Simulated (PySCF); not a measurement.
## [La(ox)]+ at several levels of theory

Computed with PySCF 2.14.0 (density fitting, no spin-orbit coupling) at the geometry relaxed with PBE0:

```xyz
7
[La(ox)]+ (singlet)
La    0.0000    0.0000   -0.9028
O     1.2612    0.0000    0.7886
O    -1.2612    0.0000    0.7886
C     0.7849    0.0000    2.0706
C    -0.7849    0.0000    2.0706
O     1.4411    0.0000    3.0495
O    -1.4411    0.0000    3.0495
```

| level | basis | state | HOMO (eV) | gap (eV) | charge on La1 (e) | population of f-type functions on La1 (polarisation alone where 4f lies in the core) | dipole about the centre of mass (D) | largest force component (eV/Å) |
| --- | --- | --- | --- | --- | --- | --- | --- | --- |
| PBE0 | La lcecp-1-SVP with ECP46, O def2-SVP, C def2-SVP | singlet | -11.80 | 4.27 | 1.62 | 0.08 | 12.62 | 0.01 |
| CAM-B3LYP | the same | singlet | -13.10 | 6.31 | 1.62 | 0.09 | 13.02 | 0.20 |
| PBE0 | La lcecp-1-TZVP with ECP46, O def2-TZVP, C def2-TZVP | singlet | -11.78 | 4.31 | 1.75 | 0.11 | 13.01 | 0.56 |

In the lcecp rows the 4f levels are missing from HOMO and gap, and the state counts the valence alone.

Charges are Mulliken's, which hang on the basis. The relaxation used the grid (50, 194), these runs (75, 302) or, all-electron (x2c bases, spin-free X2C Hamiltonian), (99, 590).

**Question.** What does TPSS with La lcecp-1-SVP with ECP46, O def2-SVP, C def2-SVP give here?

**Answer.** state singlet, HOMO (eV) -10.38, gap (eV) 2.41, charge on La1 (e) 1.52, population of f-type functions on La1 (polarisation alone where 4f lies in the core) 0.08, dipole about the centre of mass (D) 11.73, largest force component (eV/Å) 1.06. Time: 9.4 s on 2 threads of Arm Neoverse V2, with other jobs on the host, from an already converged density.

In the first row's basis the gap widens with exact exchange: 2.4 eV for TPSS (none); 4.3 eV for PBE0 (a fixed share); 6.3 eV for CAM-B3LYP (rising or full at long range).
